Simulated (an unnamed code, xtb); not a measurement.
## Relative energy of two structures of BFGeHS

We compare X, a doublet given by its coordinates, with Y, a doublet given by its coordinates. Both are isolated molecules in the gas phase, relaxed with B3LYP-D3(BJ)/def2-SVP.

X (Å):

```csv
atom,x (Å),y (Å),z (Å)
B,-2.4395,0.3511,1.3347
F,-2.6131,-0.3214,0.1596
Ge,-0.2584,-1.3268,0.4283
S,-0.8902,0.1201,2.1782
H,-3.3390,1.0490,1.7169
```

Close contacts (Å): B1–F2 1.37, B1–S4 1.78, Ge3–S4 2.36, B1–H5 1.20.

Y (Å):

```xyz
5

B    -2.4840    0.3714    1.8114
F    -3.3450    0.3458    2.7981
Ge   -1.9208   -0.7118    0.1290
S    -1.2995    1.4470    1.1229
H    -0.5005   -1.3897    0.1349
```

Close contacts (Å): B1–F2 1.31, B1–Ge3 2.08, B1–S4 1.74, Ge3–S4 2.46, Ge3–H5 1.57.

Quicker runs give these differences E(Y) − E(X): GFN2-xTB +0.979 eV; HF/STO-3G +1.050 eV (at GFN2-xTB geometries); r2SCAN-D4/def2-SVP +0.398 eV (at GFN2-xTB geometries).

Q: Estimate E(Y) − E(X) at the level CCSD(T)/def2-SVP + ΔMP2/def2-TZVPP.

A: Calculated at CCSD(T)/def2-SVP + ΔMP2/def2-TZVPP: E(Y) − E(X) = +0.388 eV, so structure X lies lower.

How the difference moves with the method:

| level | geometry | E(Y) − E(X) (eV) | departure from the last row (eV) | job, with rough time for the two |
| --- | --- | --- | --- | --- |
| GFN2-xTB | GFN2-xTB | +0.979 | +0.591 | optimisation |
| HF/STO-3G | GFN2-xTB | +1.050 | +0.662 | single point, 1.1 s |
| r2SCAN-D4/def2-SVP | GFN2-xTB | +0.398 | +0.010 | single point, 4.9 s |
| B3LYP-D3(BJ)/def2-SVP | B3LYP-D3(BJ)/def2-SVP | +0.466 | +0.078 | optimisation, 89 s |
| HF/def2-SVP | B3LYP-D3(BJ)/def2-SVP | +0.934 | +0.546 | part of the CCSD(T) run |
| MP2/def2-SVP | B3LYP-D3(BJ)/def2-SVP | +0.382 | −0.006 | part of the CCSD(T) run |
| CCSD(T)/def2-SVP | B3LYP-D3(BJ)/def2-SVP | +0.437 | +0.049 | single point |
| CCSD(T)/def2-SVP + ΔMP2/def2-TZVPP | B3LYP-D3(BJ)/def2-SVP | +0.388 |  | single point, 50 s |

None of the levels shown reverses the order. The largest departure from CCSD(T)/def2-SVP + ΔMP2/def2-TZVPP is that of HF/STO-3G, 0.662 eV. The last row adds to CCSD(T) the change of the MP2 difference between the two basis sets, here −0.049 eV.

With harmonic frequencies from B3LYP-D3(BJ)/def2-SVP (ideal gas, rigid rotor, one conformer each, 298.15 K, 1 atm): the zero-point term adds −0.068 eV; ΔH is +0.319 and ΔG +0.337 eV.

Open shells are spin-unrestricted. The correlated steps freeze 16 core orbitals; the filled d shell of Ge is correlated, in a basis made for valence electrons. Mirror images aren't counted in ΔG. Codes used: unnamed code, xtb 6.7.1; the last row on 1 thread of Intel(R) Xeon(R) 6975P-C (Granite Rapids) on a shared host.
